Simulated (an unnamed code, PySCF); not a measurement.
C$_{3}$ (SMILES [C]=C=[C]), singlet, at a GFN2-xTB geometry. Base run: CASSCF(2,3)/6-31G (PySCF).

Input for PySCF:
```python
from pyscf import gto, scf, mcscf
import numpy

mol = gto.M(
    atom='''
C    -1.28437576    0.09341332    0.00772869
C    -0.00051858   -0.00857482    0.00826663
C     1.28489434   -0.08483850   -0.01599533
''',
    basis='6-31g',
    verbose=4,
)

mf = scf.RHF(mol)
mf.kernel()
mc = mcscf.CASSCF(mf, 3, 2)
mc.fix_spin_(ss=0.0)
mc.kernel()
occ = numpy.linalg.eigvalsh(mc.fcisolver.make_rdm1(mc.ci, mc.ncas, mc.nelecas))[::-1]
ss = mc.fcisolver.spin_square(mc.ci, mc.ncas, mc.nelecas)[0]
print('natural occupations', occ.round(4), ' <S^2>', round(ss, 4))
```

Programs used: unnamed code, PySCF; a row that names a program was run with it.

Each row names what was changed in the base input (with any setting that the change needs).

```tsv
change	ΔE vs base (kcal/mol)	natural occupations	<S^2> of the state
base	0.000	1.93 0.07 0.00	0.00
code = unnamed; correction = SC-NEVPT2, all electrons	?	-	-
code = unnamed	-4.21	-	-
correction = SC-NEVPT2	-131.0	1.93 0.07 0.00	0.00
active space = 6 electrons, 7 orbitals	?	?	0.00
solver = newton	0.000	1.93 0.07 0.00	0.00
active space = 8 electrons, 6 orbitals	-31.07	2.00 1.96 1.94 1.94 0.09 0.09	0.00
state_average = 2 states	?	-	-
active space = 6 electrons, 8 orbitals	-65.8	1.98 1.90 1.90 0.08 0.08 0.03 0.03 0.02	0.00
fix_spin_ = off	0.000	1.93 0.07 0.00	0.00
orbitals = fixed (CASCI)	2.12	1.95 0.05 0.00	0.00
```

**Question.** Fill in the missing entries.

**Answer.** 
- code = unnamed; correction = SC-NEVPT2, all electrons, ΔE vs base (kcal/mol): -136.9
- active space = 6 electrons, 7 orbitals, ΔE vs base (kcal/mol): -55.16
- active space = 6 electrons, 7 orbitals, natural occupations: 1.95 1.89 1.89 0.10 0.10 0.03 0.03
- state_average = 2 states, ΔE vs base (kcal/mol): 3.81

Active orbitals are taken around the Fermi level unless the row says otherwise; CASSCF can end in different local minima, and two programs can end on different orbitals. State-averaged rows give the lowest state.
